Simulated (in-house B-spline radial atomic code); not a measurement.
Spin-orbit splittings of orbital energies (j = l + 1/2 less j = l - 1/2) and ratios of mean radii (lower j over upper j) along the 26-electron series, configuration [Ar] 3d8. Computed with a radial B-spline atomic code at the basis-set limit: Dirac-Hartree-Fock, average of the configuration, finite nuclei.

For ions that NIST doesn't list, the configuration is carried over from the isoelectronic series.

```
  ion    Z  splitting of 3p (eV)  radius ratio of 3p  splitting of 2p (eV)  radius ratio of 2p  splitting of 3d (eV)  radius ratio of 3d
Bh81+  107               2165.91             0.84015               8464.93              0.7365                399.99             0.94983
Hs82+  108               2283.35             0.83596               8910.08             0.72996                417.59             0.94881
Mt83+  109               2406.82             0.83168               9377.89             0.72327                435.77             0.94778
Ds84+  110               2536.83             0.82728               9870.29             0.71643                454.57             0.94674
Rg85+  111               2673.84             0.82276                 10389             0.70941                473.98             0.94568
Cn86+  112               2818.11             0.81812               10935.1             0.70224                494.03             0.94462
Fl88+  114               3130.42             0.80844               12117.1             0.68736                536.08             0.94245
Mc89+  115                     ?                   ?                     ?                   ?                     ?                   ?
Lv90+  116                     ?                   ?                     ?                   ?                     ?                   ?
Ts91+  117                     ?                   ?                     ?                   ?                     ?                   ?
Og92+  118               3865.19             0.78737               14900.1             0.65532                628.43             0.93797
```

**Question.** Fill in the row of Mc89+.

**Answer.** splitting of 3p (eV): 3299.55; radius ratio of 3p: 0.80339; splitting of 2p (eV): 12757.3; radius ratio of 2p: 0.67964; splitting of 3d (eV): 558.11; radius ratio of 3d: 0.94135.

**Question.** Fill in the row of Lv90+.

**Answer.** splitting of 3p (eV): 3477.89; radius ratio of 3p: 0.79821; splitting of 2p (eV): 13432.6; radius ratio of 2p: 0.67174; splitting of 3d (eV): 580.84; radius ratio of 3d: 0.94023.

**Question.** Fill in the row of Ts91+.

**Answer.** splitting of 3p (eV): 3666.24; radius ratio of 3p: 0.79287; splitting of 2p (eV): 14146.1; radius ratio of 2p: 0.66363; splitting of 3d (eV): 604.27; radius ratio of 3d: 0.93911.

**Question.** With what power of Z does the column «splitting of 3p (eV)» change over this range?

**Answer.** A fit of the logarithm of its size against log Z from Z = 107 to 118 has slope 5.92. An unscreened hydrogenic electron would give 4 at low Z; screening makes the apparent power larger near the neutral end, and relativity raises it again at high Z.

Timing: 11 timed runs behind this needed 0.39 to 0.57 s of wall time each (median 0.51 s), on one thread (processor not recorded).
